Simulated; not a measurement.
Reactions of `O=C[SiH2]BO`.

Gas-phase electronic energies from the program, PBE0-D4/def2-TZVP geometries. CCSD(T)/CBS is the MP2 limit (def2-TZVPP, def2-QZVPP) plus CCSD(T) − MP2 in def2-TZVPP, frozen cores. This one scheme is used for every species. DFT in def2-TZVPP. Each species was taken in one conformer, which may not be the lowest.

```csv
reaction,B2PLYP (kcal/mol),MP2/CBS(def2) (kcal/mol),ωB97M-V (kcal/mol),r2SCAN-D4 (kcal/mol)
`O=C[SiH2]BO` + H–F → `O=C[SiH2]F` + `BO`,-33.0,-31.6,-31.3,-29.9
`O=C[SiH2]BO` + CH₃SH → `CS[SiH2]BO` + `C=O`,-11.5,-14.2,-11.5,-11.9
`O=C[SiH2]BO` → `O=CB(O)[SiH3]`,-1.5,-1.3,-1.3,-1.1
`O=C[SiH2]BO` + CH₃OH → `CO[SiH2]BO` + `C=O`,-22.3,-22.8,-21.5,-20.7
`O=C[SiH2]BO` + HCl → `O=C[SiH2]Cl` + `BO`,-23.7,-25.2,-23.1,-21.9
`O=C[SiH2]BO` → `[SiH3]B1OCO1`,-17.3,-19.4,-18.9,-19.2
`O=C[SiH2]BO` + CH₃NH₂ → `CN[SiH2]C=O` + `BO`,-13.5,-15.0,-13.4,-11.5
`O=C[SiH2]BO` → `OC[SiH]1BO1`,3.5,-0.8,1.4,0.5
```

(1) Give the CCSD(T)/CBS values in the same order. (An estimate is asked.)

Largest T1 diagnostic: 0.017, for `O=C[SiH2]BO`.

## Answers

(1) The program gave: -30.1, -12.4, -1.4, -21.6, -22.5, -18.3, -12.8, 2.1 kcal/mol.

Wall-clock times of runs on species here (2 to 12 atoms): PBE0-D4/def2-TZVPP single point (16 runs), 0.15 to 4.4 s each; CCSD(T)/def2-TZVPP single point (16 runs), 0.25 s to 4 min each. They ran on 2 to 4 threads of various AMD EPYC, Arm Neoverse and Intel Xeon processors (where recorded). Some hosts were shared, so the times are rough. The program was a development build.
